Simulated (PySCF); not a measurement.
C5H12AlFO, SMILES CC(C)(C)[O][Al]([F])[CH3]. Atoms are numbered in the order given.

```xyz
20

Al    -0.0038    -1.4507     0.0000
F     -1.6718    -1.5931     0.0000
C      1.1197    -3.0264     0.0000
H      0.9202    -3.6532    -0.8854
H      0.9202    -3.6532     0.8854
H      2.1881    -2.7606     0.0000
O      0.6515     0.1129     0.0000
C      0.1245     1.4361     0.0000
C      1.3196     2.3923     0.0000
C     -0.7287     1.6329    -1.2598
C     -0.7287     1.6329     1.2598
H      0.9908     3.4431     0.0000
H      1.9423     2.2183    -0.8907
H      1.9423     2.2183     0.8907
H     -0.1220     1.4473    -2.1601
H     -1.1284     2.6574    -1.3187
H     -1.5793     0.9327    -1.2584
H     -0.1220     1.4473     2.1601
H     -1.5793     0.9327     1.2584
H     -1.1284     2.6574     1.3187
```
Charge 0, spin multiplicity 1.

Geometry: B3LYP-D3(BJ)/def2-SVP. Other conformers were not sampled.

Level of theory: r2SCAN/def2-SVP in PySCF.

Atomic charges (e):

```json
[
 {"atom": "Al1", "Löwdin": "0.56", "meta-Löwdin": "1.11", "IAO": "1.29"},
 {"atom": "F2", "Löwdin": "-0.24", "meta-Löwdin": "-0.50", "IAO": "-0.56"},
 {"atom": "C3", "Löwdin": "-0.33", "meta-Löwdin": "-0.62", "IAO": "-0.81"},
 {"atom": "H4", "Löwdin": "0.05", "meta-Löwdin": "0.12", "IAO": "0.16"},
 {"atom": "H5", "Löwdin": "0.05", "meta-Löwdin": "0.12", "IAO": "0.16"},
 {"atom": "H6", "Löwdin": "0.05", "meta-Löwdin": "0.13", "IAO": "0.16"},
 {"atom": "O7", "Löwdin": "-0.25", "meta-Löwdin": "-0.63", "IAO": "-0.66"},
 {"atom": "C8", "Löwdin": "0.04", "meta-Löwdin": "0.28", "IAO": "0.27"},
 {"atom": "C9", "Löwdin": "-0.06", "meta-Löwdin": "-0.30", "IAO": "-0.40"},
 {"atom": "C10", "Löwdin": "-0.06", "meta-Löwdin": "-0.30", "IAO": "-0.41"},
 {"atom": "C11", "Löwdin": "-0.06", "meta-Löwdin": "-0.30", "IAO": "-0.41"},
 {"atom": "H12", "Löwdin": "0.03", "meta-Löwdin": "0.09", "IAO": "0.13"},
 {"atom": "H13", "Löwdin": "0.03", "meta-Löwdin": "0.10", "IAO": "0.14"},
 {"atom": "H14", "Löwdin": "0.03", "meta-Löwdin": "0.10", "IAO": "0.14"},
 {"atom": "H15", "Löwdin": "0.03", "meta-Löwdin": "0.10", "IAO": "0.13"},
 {"atom": "H16", "Löwdin": "0.03", "meta-Löwdin": "0.10", "IAO": "0.13"},
 {"atom": "H17", "Löwdin": "0.03", "meta-Löwdin": "0.10", "IAO": "0.14"},
 {"atom": "H18", "Löwdin": "0.03", "meta-Löwdin": "0.10", "IAO": "0.13"},
 {"atom": "H19", "Löwdin": "0.03", "meta-Löwdin": "0.10", "IAO": "0.14"},
 {"atom": "H20", "Löwdin": "0.03", "meta-Löwdin": "0.10", "IAO": "0.13"}
]
```
